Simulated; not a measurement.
Values are calculated unless marked as measured or tabulated.
All-electron atom: B+ in 1s1.75 2s2 3s0.25 (fractional occupations, a model configuration).

Code: a radial shooting solver on a logarithmic mesh with Libxc functionals. Model: scalar-relativistic Kohn-Sham, BLYP, spin-polarised, spherical densities, point nucleus; open shells are filled with parallel spins first.

Energy parts (eV):
part                     energy
total                  -613.781
kinetic                 612.318
electron-nucleus      -1366.994
Hartree                 229.072
exchange-correlation    -88.177

Orbitals (lengths in bohr, moments of r in powers of bohr; r(max) is where P^2 peaks):
orbital  occ.  eigenvalue (eV)   <r^2>    <r^4>   <1/r>  r(max)
1s up       1        -209.1813  0.1408  0.05232   4.736  0.2076
1s down  0.75        -205.2614  0.1430  0.05415   4.708  0.2086
2s up       1         -22.1922   3.366    20.42  0.8582   1.366
2s down     1         -21.9901   3.402    20.82  0.8539   1.375
2p up       0         -16.1172   3.488    25.61  0.7795   1.259
2p down     0         -15.9438   3.536    26.15  0.7719   1.271
3s up    0.25          -5.5376   29.24     1300  0.2738   4.551
3d up       0          -3.1053   41.07     2888  0.2024   4.993

The highest occupied level is 3s up at -5.538 eV. The configuration is held as typed, so some empty levels lie below it. The density falls to 0.001 e/bohr^3 at r = 3.36 bohr. Spin moment in Bohr magnetons: 0.5. Summed over all electrons, <r^2> = 14.33 bohr^2, which gives a Langevin (diamagnetic) susceptibility term of -11.3 x 10^-6 cm^3/mol.

Time and hardware: the run behind this took 0.12 s (wall time) on one thread (processor not recorded).
